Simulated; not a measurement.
Mulliken charges of CH₆SSeSi (`C[SiH](S)[SeH]`) from ωB97M-V/def2-TZVPP (PBE0-D4/def2-TZVP geometry).

```json
{"atom": "C1", "x (Å)": "-1.223", "y (Å)": "0.298", "z (Å)": "-0.207", "charge (e)": "-0.424"}
{"atom": "Si2", "x (Å)": "0.414", "y (Å)": "-0.585", "z (Å)": "-0.127", "charge (e)": "0.306"}
{"atom": "S3", "x (Å)": "1.319", "y (Å)": "-0.333", "z (Å)": "1.796", "charge (e)": "-0.231"}
{"atom": "Se4", "x (Å)": "1.921", "y (Å)": "0.156", "z (Å)": "-1.662", "charge (e)": "-0.191"}
{"atom": "H5", "x (Å)": "-1.663", "y (Å)": "0.176", "z (Å)": "-1.200", "charge (e)": "0.131"}
{"atom": "H6", "x (Å)": "-1.097", "y (Å)": "1.363", "z (Å)": "-0.008", "charge (e)": "0.128"}
{"atom": "H7", "x (Å)": "-1.917", "y (Å)": "-0.113", "z (Å)": "0.532", "charge (e)": "0.119"}
{"atom": "H8", "x (Å)": "0.252", "y (Å)": "-2.020", "z (Å)": "-0.474", "charge (e)": "-0.022"}
{"atom": "H9", "x (Å)": "0.173", "y (Å)": "-0.517", "z (Å)": "2.477", "charge (e)": "0.109"}
{"atom": "H10", "x (Å)": "1.902", "y (Å)": "1.524", "z (Å)": "-1.125", "charge (e)": "0.075"}
```

Task: By hand: the dipole of these point charges (1 e Å = 4.8032 D).

Result: Σ q r = (-0.457, 0.028, 0.053) e Å, of length 0.461 e Å = 2.21 D.

Task: How does the dipole of the full density compare? (Best estimate.)

Result: The calculation gave: (-0.441, 0.102, 0.077) e Å, 2.21 D; the point charges give 1.00 times that, at 10° from its direction.

Point charges leave out the atoms' own dipoles, such as those of lone pairs, and Mulliken's split depends on the basis, so the close match here is no proof of good charges.

Wall-clock times of runs on this molecule (10 atoms): PBE0-D4/def2-TZVPP single point, 4.2 s; wB97M-V/def2-TZVPP single point, 15 s; PBE0-D4/def2-TZVP relaxation, 40 s. They ran on 4 threads of Arm Neoverse V1. The hosts were shared, and the program was a development build.
